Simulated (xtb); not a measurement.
xtb input:

```bash
xtb mol.xyz --gfn 2 --ohess tight --chrg 0 --uhf 0
```
mol.xyz:
```
4

Ba     0.71060448    -0.28479720    -0.96036069
F      1.28459498     1.68016030    -0.76973637
O     -1.00817105    -0.45008910     0.44212975
H     -1.04575023    -0.92789805     1.30077399
```

Q: What final total energy does it print?

A: -9.82290 Eh (GFN2-xTB).
